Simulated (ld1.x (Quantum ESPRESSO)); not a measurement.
**Cutoff test, carbon (C), TM**

```json
{"Element": "carbon", "Generator": "ld1.x (Quantum ESPRESSO) 7.5", "Type": "norm-conserving Troullier–Martins (Kleinman–Bylander form)", "Functional": "PBE", "Relativity": "scalar-relativistic", "Frozen core": "[He]", "Valence charge": "4", "Reference configuration": "2s2 2p2", "Partial waves": "2s (bound): rc 1.35 bohr; 2p (bound): rc 2.10 bohr", "Local potential": "all-electron potential smoothed inside 1.15 bohr (lloc = -2)", "Core correction": "none"}
```

The pseudo-atom Hamiltonian at the reference potential is diagonalised in spherical Bessel functions j_l(qr) that vanish at 20 bohr, with q² up to the cutoff. All-electron valence levels (Ry): 2s -1.0107, 2p -0.3885.

Q: How do the lowest levels (Ry) of each channel move with the cutoff, and are there ghosts?

A:

| cutoff (Ry) | s #1 | p #1 | p #2 | d #1 | f #1 | f #2 | Σ f·Δε (mRy) |
| --- | --- | --- | --- | --- | --- | --- | --- |
| 8 | -0.9529 | -0.1918 | 0.0399 | 0.0727 | 0.1172 | 0.2522 | 509.0 |
| 12 | -0.9662 | -0.2806 | 0.0358 | 0.0727 | 0.1172 | 0.2522 | 304.6 |
| 15 | -0.9764 | -0.3342 | 0.0339 | 0.0727 | 0.1172 | 0.2522 | 177.1 |
| 21 | -0.9983 | -0.3744 | 0.0326 | 0.0727 | 0.1172 | 0.2522 | 53.1 |
| 25 | -1.0035 | -0.3851 | 0.0323 | 0.0727 | 0.1172 | 0.2522 | 21.2 |
| 35 | -1.0090 | -0.3883 | 0.0322 | 0.0727 | 0.1172 | 0.2522 | 3.8 |
| 45 | -1.0091 | -0.3884 | 0.0322 | 0.0727 | 0.1172 | 0.2522 | 3.4 |
| 50 | -1.0093 | -0.3884 | 0.0322 | 0.0727 | 0.1172 | 0.2522 | 2.9 |
| 60 | -1.0099 | -0.3885 | 0.0322 | 0.0727 | 0.1172 | 0.2522 | 1.7 |
| 70 | -1.0104 | -0.3885 | 0.0322 | 0.0727 | 0.1172 | 0.2522 | 0.7 |
| 90 | -1.0106 | -0.3885 | 0.0322 | 0.0727 | 0.1172 | 0.2522 | 0.1 |
| 400 | -1.0107 | -0.3885 | 0.0322 | 0.0727 | 0.1172 | 0.2522 | 0.0 |

Result: no extra level below or beside the all-electron valence levels (s, p, d, f tested); 10 mRy is reached at 30 Ry and 1 mRy at 70 Ry.

Its largest configuration-test error is +717 meV.

Cost: the run behind this took 2.2 s of wall time on one thread (processor not recorded).
